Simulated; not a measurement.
Reactions of `F[Si]1([SiH3])[CH2][AlH]1`.

Gas-phase electronic energies from the program, PBE0-D4/def2-TZVP geometries. CCSD(T)/CBS adds triple-zeta CCSD(T) − MP2 to the extrapolated MP2 energy (def2 sets, frozen cores). For Ga outer-core shells are correlated without core-valence functions, which leaves a few kJ/mol of doubt a bond. Scalar relativity is left out up to krypton. One conformer a species, not always the lowest.

(1) Order these by ΔE at CCSD(T)/CBS, lowest first. (Best estimate.)
A. `F[Si]1([SiH3])[CH2][AlH]1` + `[OH][Ga]([Cl])[Cl]` → `[SiH3][O][Ga]([Cl])[Cl]` + `F[SiH]1[CH2][AlH]1`
B. `F[Si]1([SiH3])[CH2][AlH]1` + `OC(O)(O)Cl` → `OC(O)(O)[SiH3]` + `F[Si]1(Cl)[CH2][AlH]1`
C. `F[Si]1([SiH3])[CH2][AlH]1` + `N[Si](F)(Cl)Cl` → `F[Si]1(Cl)[CH2][AlH]1` + `N[Si](F)([SiH3])Cl`
D. `F[Si]1([SiH3])[CH2][AlH]1` + `NCS` → `[SiH3]NCS` + `F[SiH]1[CH2][AlH]1`
E. `F[Si]1([SiH3])[CH2][AlH]1` + `OP[SiH3]` → `OP([SiH3])[SiH3]` + `F[SiH]1[CH2][AlH]1`
F. `F[Si]1([SiH3])[CH2][AlH]1` + `B[SiH](O)F` → `B[Si](O)(F)[SiH3]` + `F[SiH]1[CH2][AlH]1`
G. `F[Si]1([SiH3])[CH2][AlH]1` + `[AlH2][SiH2]Cl` → `[AlH2][SiH]([SiH3])Cl` + `F[SiH]1[CH2][AlH]1`

Largest T1 diagnostic: 0.014, for `OP([SiH3])[SiH3]`.

Answers

(1) B (-1.20 eV), A (-0.94 eV), D (-0.44 eV), E (-0.12 eV), G (-0.02 eV), C (+0.07 eV), F (+0.16 eV).

Wall times of runs on species here (5 to 11 atoms): PBE0-D4/def2-TZVP relaxation (17 runs), 16 s to 3.1 min each; PBE0-D4/def2-TZVP vibrational analysis (12 runs), 47 s to 4.3 min each. They ran on 2 to 4 threads of various Arm Neoverse and Intel Xeon processors (where recorded). Some hosts were shared, and the program was a development build.
